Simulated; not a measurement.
All-electron atom: the thallium ion Tl4+ in [Xe] 4f14 5d9. All-electron calculation, Dirac Kohn-Sham, SOGGA, spin-unpolarised, spherical densities, point nucleus; open shells are shared between the two j in proportion to 2j + 1. Program: a radial shooting solver on a logarithmic mesh with Libxc functionals.

Unscreened Slater integrals over Kohn-Sham orbitals (cm^-1). Large and small components are both included. Empty in this configuration: 6s1/2.

integral          value
F0(5d5/2,5d5/2)  150640
F2(5d5/2,5d5/2)   79315
F4(5d5/2,5d5/2)   53088
F0(5d5/2,5d3/2)  152860
F2(5d5/2,5d3/2)   80402
G2(5d5/2,5d3/2)   80279
G4(5d5/2,5d3/2)   53752
F0(5d5/2,5p3/2)  167250
F2(5d5/2,5p3/2)   85252
G1(5d5/2,5p3/2)  104700
G3(5d5/2,5p3/2)   65213
F0(5d5/2,5p1/2)  172240
G3(5d5/2,5p1/2)   59907
F0(5d5/2,6s1/2)  111050
G2(5d5/2,6s1/2)   25699
F0(5d3/2,5d3/2)  155200
F2(5d3/2,5d3/2)   81682
F0(5d3/2,5p3/2)  170470
F2(5d3/2,5p3/2)   87860
G1(5d3/2,5p3/2)  109420
G3(5d3/2,5p3/2)   68168
F0(5d3/2,5p1/2)  175850
G1(5d3/2,5p1/2)  102070
F0(5d3/2,6s1/2)  111750
G2(5d3/2,6s1/2)   23750
F0(5p3/2,5p3/2)  192150
F2(5p3/2,5p3/2)  103700
F0(5p3/2,5p1/2)  200520
G2(5p3/2,5p1/2)  104940
F0(5p3/2,6s1/2)  116060
G1(5p3/2,6s1/2)   10957
F0(5p1/2,5p1/2)  210590
F0(5p1/2,6s1/2)  117530
G1(5p1/2,6s1/2)  8677.0
F0(6s1/2,6s1/2)   95638

The run behind this took 0.14 s (wall time) on one thread (processor not recorded).
